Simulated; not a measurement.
Reactions of CH$_{4}$AlF$_{2}$N, SMILES `C[NH][Al]([F])[F]`.

Computed with an electronic-structure code on PBE0-D4/def2-TZVP structures; ΔE is electronic, products minus reactants. CBS: MP2 limit from def2 TZ/QZ plus the TZ coupled-cluster correction, frozen cores. This one scheme is used for every species. Functionals use def2-TZVPP. def2 core potentials past Kr. For Br, Cd, Ga, Ge, Se outer-core shells are correlated without core-valence functions, which leaves a few kJ/mol of doubt a bond. Scalar relativity is left out up to krypton. One conformer a species, not always the lowest.

```json
{"reaction": "`C[NH][Al]([F])[F]` + `CBOCC` → `CC[O][Al]([F])[F]` + `CBNC`", "CCSD(T)/CBS(def2) (eV)": "-0.37"}
{"reaction": "`C[NH][Al]([F])[F]` + HCl → `[F][Al]([F])[Cl]` + CH₃NH₂", "CCSD(T)/CBS(def2) (eV)": "?"}
{"reaction": "`C[NH][Al]([F])[F]` + `C=C[CH2][GeH3]` → `C=C[CH2][Al]([F])[F]` + `C[NH][GeH3]`", "CCSD(T)/CBS(def2) (eV)": "0.82"}
{"reaction": "`C[NH][Al]([F])[F]` + H₂Se → `[F][Al]([F])[SeH]` + CH₃NH₂", "CCSD(T)/CBS(def2) (eV)": "-0.28"}
{"reaction": "`C[NH][Al]([F])[F]` + `[F][Cd][SH]` → `C[S][Cd][F]` + `[NH2][Al]([F])[F]`", "CCSD(T)/CBS(def2) (eV)": "?"}
{"reaction": "`C[NH][Al]([F])[F]` + `Cl[C@@H]1[SiH2][C@H]1Cl` → `C[NH][Al]([F])[Cl]` + `F[C@H]1[SiH2][C@@H]1Cl`", "CCSD(T)/CBS(def2) (eV)": "0.60"}
{"reaction": "`C[NH][Al]([F])[F]` + `OBS` → `[F][Al]([F])[SH]` + `CNBO`", "CCSD(T)/CBS(def2) (eV)": "-0.72"}
{"reaction": "`C[NH][Al]([F])[F]` + `[OH][GeH]([Cl])[Cl]` → `[OH][Al]([F])[F]` + `C[NH][GeH]([Cl])[Cl]`", "CCSD(T)/CBS(def2) (eV)": "?"}
{"reaction": "`C[NH][Al]([F])[F]` + `C[O][Ga]([SH])[Br]` → `C[NH][Al]([F])[Br]` + `C[O][Ga]([F])[SH]`", "CCSD(T)/CBS(def2) (eV)": "0.73"}
{"reaction": "`C[NH][Al]([F])[F]` + H₂O → `[OH][Al]([F])[F]` + CH₃NH₂", "CCSD(T)/CBS(def2) (eV)": "-0.40"}
```

Question: Fill in the missing values. (Best estimate.)

Answer: the program gave: `C[NH][Al]([F])[F]` + HCl → `[F][Al]([F])[Cl]` + CH₃NH₂: -0.64 eV; `C[NH][Al]([F])[F]` + `[F][Cd][SH]` → `C[S][Cd][F]` + `[NH2][Al]([F])[F]`: -0.21 eV; `C[NH][Al]([F])[F]` + `[OH][GeH]([Cl])[Cl]` → `[OH][Al]([F])[F]` + `C[NH][GeH]([Cl])[Cl]`: -0.28 eV.

Largest T1 diagnostic: 0.016, for `[F][Cd][SH]`.

Wall times of runs on species here (2 to 14 atoms): PBE0-D4/def2-TZVPP single point (28 runs), 0.2 to 8 s each on 2 to 4 threads; PBE0-D4/def2-TZVP relaxation (28 runs), 0.65 to 72 s each on 2 to 4 threads, plus one NVIDIA H100 GPU for 2 of the runs; CCSD(T)/def2-TZVPP single point (28 runs), 0.25 s to 9 min each on 2 to 4 threads, plus one NVIDIA H100 GPU for 4 of the runs; PBE0-D4/def2-TZVP vibrational analysis (27 runs), 0.8 s to 6 min each on 2 to 4 threads, plus one NVIDIA H100 GPU for 2 of the runs. They ran on various AMD EPYC, Arm Neoverse and Intel Xeon processors (where recorded). Some hosts and some GPUs were shared, and the program was a development build.
